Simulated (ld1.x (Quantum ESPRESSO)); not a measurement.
# PBEsol PAW dataset for zirconium, scalar-relativistic all-electron reference.

Input for ld1.x (Quantum ESPRESSO) 7.5:

```
&input
   title='Zr', zed=40., rel=1, dft='PBESOL', iswitch=3,
   config='[Kr] 4d2 5s1.75 5p0.25',
   nld=3, rlderiv=3.60, eminld=-4.0, emaxld=5.0, deld=0.02
 /
 &inputp
   pseudotype=3, lpaw=.true., tm=.true., lloc=-1, rcloc=2.65,
   nlcc=.true., new_core_ps=.true., rcore=1.55,
   which_augfun='GAUSS', rmatch_augfun=1.80,
   file_pseudopw='Zr.UPF', file_wfcaegen='ae.wfc', file_wfcncgen='nc.wfc', file_beta='beta', file_chi='chi', file_wfcusgen='us.wfc'
 /
6
5S  1  0   1.75   0.00  2.95  3.30  0.0
5S  1  0   0.00   0.15  2.95  3.30  0.0
4P  2  1   6.00   0.00  1.80  2.10  0.0
5P  3  1   0.25   0.00  1.80  2.10  0.0
4D  3  2   2.00   0.00  1.65  1.90  0.0
4D  3  2   0.00   0.25  1.65  1.90  0.0
 &test
   configts(1)='4p6 4d2 5s1.75 5p0.25'
 /
```

Command:

```bash
ld1.x < Zr.in > Zr.out
```

The program printed (shortened: banner, matrices, multipoles, cross overlaps and the repeated all-electron block are left out):

```
Program LD1 v.7.5
     --------------------------- All-electron run ----------------------------

     Zr
     scalar relativistic calculation

     atomic number is 40.00
     dft =PBESOL   lsd =0 sic =0 latt =0  beta=0.20 tr2=1.0E-14
     Exchange-correlation= PBESOL
                           (   1   4  10   8   0   0   0)
     mesh =1225 r(mesh) = 100.59681 a.u. xmin = -7.00 dx = 0.01250
     1 Ry =  13.60569312 eV, c = 137.03599908

     n l     nl                  e(Ry)          e(Ha)          e(eV)
     1 0     1S 1( 2.00)     -1309.2833      -654.6417    -17813.7070
     2 0     2S 1( 2.00)      -181.4442       -90.7221     -2468.6742
     2 1     2P 1( 6.00)      -161.8413       -80.9206     -2201.9628
     3 0     3S 1( 2.00)       -29.7348       -14.8674      -404.5620
     3 1     3P 1( 6.00)       -23.3503       -11.6752      -317.6973
     4 0     4S 1( 2.00)        -4.0260        -2.0130       -54.7763
     4 1     4P 1( 6.00)        -2.4070        -1.2035       -32.7485
     3 2     3D 1(10.00)       -12.8635        -6.4318      -175.0172
     4 2     4D 1( 2.00)        -0.2856        -0.1428        -3.8857
     5 0     5S 1( 1.75)        -0.3423        -0.1711        -4.6569
     5 1     5P 1( 0.25)        -0.1187        -0.0593        -1.6146

     final scf error:  7.5E-15 reached in  24 iterations

     Etot =   -7192.912736 Ry,   -3596.456368 Ha,  -97864.563342 eV

     Ekin =    7395.293208 Ry,    3697.646604 Ha,  100618.089940 eV
     Encl =  -17323.155311 Ry,   -8661.577656 Ha, -235693.535090 eV
     Eh   =    2958.558377 Ry,    1479.279188 Ha,   40253.237360 eV
     Exc  =    -223.609009 Ry,    -111.804504 Ha,   -3042.355551 eV

     normalization and overlap integrals

     s(1S/1S) =  1.000000  <r> =   0.0371  <r2> =    0.0019  r(max) =   0.0241
     s(2S/2S) =  1.000000  <r> =   0.1627  <r2> =    0.0312  r(max) =   0.1368
     s(2P/2P) =  1.000000  <r> =   0.1418  <r2> =    0.0246  r(max) =   0.1093
     s(3S/3S) =  1.000000  <r> =   0.4588  <r2> =    0.2414  r(max) =   0.4060
     s(3P/3P) =  1.000000  <r> =   0.4624  <r2> =    0.2492  r(max) =   0.4010
     s(4S/4S) =  1.000000  <r> =   1.2127  <r2> =    1.6687  r(max) =   1.0764
     s(4P/4P) =  1.000000  <r> =   1.3687  <r2> =    2.1520  r(max) =   1.1748
     s(3D/3D) =  1.000000  <r> =   0.4527  <r2> =    0.2479  r(max) =   0.3451
     s(4D/4D) =  1.000000  <r> =   2.2798  <r2> =    6.4994  r(max) =   1.6058
     s(5S/5S) =  1.000000  <r> =   3.6942  <r2> =   15.5714  r(max) =   3.1538
     s(5P/5P) =  1.000000  <r> =   5.0653  <r2> =   29.8651  r(max) =   4.1005

     ------------------------ End of All-electron run ------------------------

     --------------------- Generating PAW atomic setup --------------------

      Generating local potential from pseudized AE potential:
      Matching radius rcloc =   2.6500

      Local pseudo, rcloc= 2.681 Estimated cut-off energy=     3.39 Ry

      Computing core charge for nlcc:

       r > 1.57 : true rho core
      Core charge pseudized with two Bessel functions
      Integrated core pseudo-charge :   3.44
      Wfc-us  5S rcutus= 3.274  Estimated cut-off energy=     4.21 Ry
      Wfc-us  5S rcutus= 3.274  Estimated cut-off energy=     5.09 Ry
      Wfc-us  4P rcutus= 2.088  Estimated cut-off energy=    19.37 Ry
      Wfc-us  5P rcutus= 2.088  Estimated cut-off energy=    35.49 Ry
      Wfc-us  4D rcutus= 1.889  Estimated cut-off energy=    31.54 Ry
      Wfc-us  4D rcutus= 1.889  Estimated cut-off energy=    32.99 Ry

     Required augmentation: GAUSS   radius:    1.800000
     Message from routine us2paw:
     GAUSS augmentation functions are ususally harder than BESSEL; use BESSEL instead unless you have discontinuity in local potential

     Estimated PAW energy = -272.416746 Ryd

     ------------------- End of pseudopotential generation -------------------

     Computing logarithmic derivative in   3.59624
     Computing logarithmic derivative in   3.59624
     Computing the partial wave expansion
     R is outside the sphere for l=    0 j= 0.00
     R is outside the sphere for l=    0 j= 0.00
     R is outside the sphere for l=    1 j= 0.00
     R is outside the sphere for l=    1 j= 0.00
     R is outside the sphere for l=    2 j= 0.00
     R is outside the sphere for l=    2 j= 0.00

     ---------------------- Testing the pseudopotential ----------------------

     Zr
     scalar relativistic calculation

     atomic number is 40.00   valence charge is 10.00
     dft = SLA  PW   PSX  PSC   lsd =0 sic =0 latt =0  beta=0.20 tr2=1.0E-14
     mesh =1225 r(mesh) = 100.59681 xmin = -7.00 dx = 0.01250

     n l     nl             e AE (Ry)        e PS (Ry)    De AE-PS (Ry)
     2 1     4P   1( 6.00)       -2.40697       -2.40697       -0.00000
     3 2     4D   1( 2.00)       -0.28559       -0.28559       -0.00000
     1 0     5S   1( 1.75)       -0.34227       -0.34227        0.00000
     3 1     5P   1( 0.25)       -0.11867       -0.11867       -0.00000

     eps = 3.4E-16  iter =  4

     Etot =   -7192.912736 Ry,   -3596.456368 Ha,  -97864.563342 eV
     Etotps =  -272.416746 Ry,    -136.208373 Ha,   -3706.418644 eV

     Ekin =     101.123358 Ry,      50.561679 Ha,    1375.853376 eV
     Encl =    -197.412585 Ry,     -98.706293 Ha,   -2685.935054 eV
     Ehrt =      47.481497 Ry,      23.740748 Ha,     646.018671 eV
     Ecxc =    -223.609015 Ry,    -111.804507 Ha,   -3042.355637 eV
     (Ecc =      -3.628193 Ry,      -1.814096 Ha,     -49.364080 eV)

     ---------------------- End of pseudopotential test ----------------------
```

Generation and configuration tests took about 1.7 s on one core of a shared server CPU.

Transferability test of the new file with ld1.x, input:

```
&input
   title='Zr', zed=40., rel=1, dft='PBESOL', iswitch=2,
   config='[Kr] 4d2 5s1.75 5p0.25'
 /
 &test
   file_pseudo='Zr.UPF', nconf=8,
   configts(1)='4p6 4d2 5s1.75 5p0.25',
   configts(2)='4p6 4d2 5s2 5p0',
   configts(3)='4p6 4d2 5s1 5p0',
   configts(4)='4p6 4d2 5s0 5p0',
   configts(5)='4p6 4d1 5s0 5p0',
   configts(6)='4p5 4d2 5s2 5p0',
   configts(7)='4p6 4d2 5s0 5p2',
   configts(8)='4p6 4d2 5s1.5 5p0'
 /
```

```bash
ld1.x < Zr.test.in > Zr.test.out
```

Pseudopotential blocks of its output, shortened (energy terms left out):

```
     ---------------------- Testing the pseudopotential ----------------------

     n l     nl             e AE (Ry)        e PS (Ry)    De AE-PS (Ry)
     2 1     4P   1( 6.00)       -2.40697       -2.40697       -0.00000
     3 2     4D   1( 2.00)       -0.28559       -0.28559       -0.00000
     1 0     5S   1( 1.75)       -0.34227       -0.34227        0.00000
     3 1     5P   1( 0.25)       -0.11867       -0.11867       -0.00000

     eps = 1.8E-16  iter =  4

     Etot =   -7192.912736 Ry,   -3596.456368 Ha,  -97864.563341 eV
     Etotps =  -272.416746 Ry,    -136.208373 Ha,   -3706.418645 eV

     ---------------------- End of pseudopotential test ----------------------

          ---------------------- Testing the pseudopotential ----------------------

     n l     nl             e AE (Ry)        e PS (Ry)    De AE-PS (Ry)
     2 1     4P   1( 6.00)       -2.38349       -2.38308       -0.00041
     3 2     4D   1( 2.00)       -0.26544       -0.26533       -0.00012
     1 0     5S   1( 2.00)       -0.32814       -0.32821        0.00007
     3 1     5P   1( 0.00)       -0.10682       -0.10679       -0.00003

     eps = 9.6E-15  iter = 10

     Etot =   -7192.968336 Ry,   -3596.484168 Ha,  -97865.319830 eV
     Etotps =  -272.472363 Ry,    -136.236181 Ha,   -3707.175349 eV
     dEtot_ae =      -0.055601 Ry
     dEtot_ps =      -0.055617 Ry,   Delta E=       0.000016 Ry

     ---------------------- End of pseudopotential test ----------------------

          ---------------------- Testing the pseudopotential ----------------------

     n l     nl             e AE (Ry)        e PS (Ry)    De AE-PS (Ry)
     2 1     4P   1( 6.00)       -2.87558       -2.87632        0.00074
     3 2     4D   1( 2.00)       -0.73531       -0.73550        0.00018
     1 0     5S   1( 1.00)       -0.73321       -0.73299       -0.00022
     3 1     5P   1( 0.00)       -0.45904       -0.45908        0.00004

     eps = 5.3E-15  iter = 12

     Etot =   -7192.441299 Ry,   -3596.220650 Ha,  -97858.149121 eV
     Etotps =  -271.945320 Ry,    -135.972660 Ha,   -3700.004569 eV
     dEtot_ae =       0.471436 Ry
     dEtot_ps =       0.471426 Ry,   Delta E=       0.000011 Ry

     ---------------------- End of pseudopotential test ----------------------

          ---------------------- Testing the pseudopotential ----------------------

     n l     nl             e AE (Ry)        e PS (Ry)    De AE-PS (Ry)
     2 1     4P   1( 6.00)       -3.44544       -3.44706        0.00161
     3 2     4D   1( 2.00)       -1.26900       -1.26939        0.00039
     1 0     5S   1( 0.00)       -1.16888       -1.16821       -0.00068
     3 1     5P   1( 0.00)       -0.84486       -0.84486       -0.00000

     eps = 1.8E-15  iter = 15

     Etot =   -7191.492496 Ry,   -3595.746248 Ha,  -97845.240004 eV
     Etotps =  -270.996830 Ry,    -135.498415 Ha,   -3687.099712 eV
     dEtot_ae =       1.420239 Ry
     dEtot_ps =       1.419915 Ry,   Delta E=       0.000324 Ry

     ---------------------- End of pseudopotential test ----------------------

          ---------------------- Testing the pseudopotential ----------------------

     n l     nl             e AE (Ry)        e PS (Ry)    De AE-PS (Ry)
     2 1     4P   1( 6.00)       -4.34672       -4.35609        0.00938  !
     3 2     4D   1( 1.00)       -2.06937       -2.07475        0.00538  !
     1 0     5S   1( 0.00)       -1.77036       -1.77232        0.00195
     3 1     5P   1( 0.00)       -1.37819       -1.37942        0.00123

     eps = 6.1E-15  iter =  7

     Etot =   -7189.832526 Ry,   -3594.916263 Ha,  -97822.654958 eV
     Etotps =  -269.334382 Ry,    -134.667191 Ha,   -3664.480945 eV
     dEtot_ae =       3.080209 Ry
     dEtot_ps =       3.082364 Ry,   Delta E=      -0.002155 Ry

     ---------------------- End of pseudopotential test ----------------------
```

The test run then stopped with an error in new_paw_hamiltonian: “negative rho”.
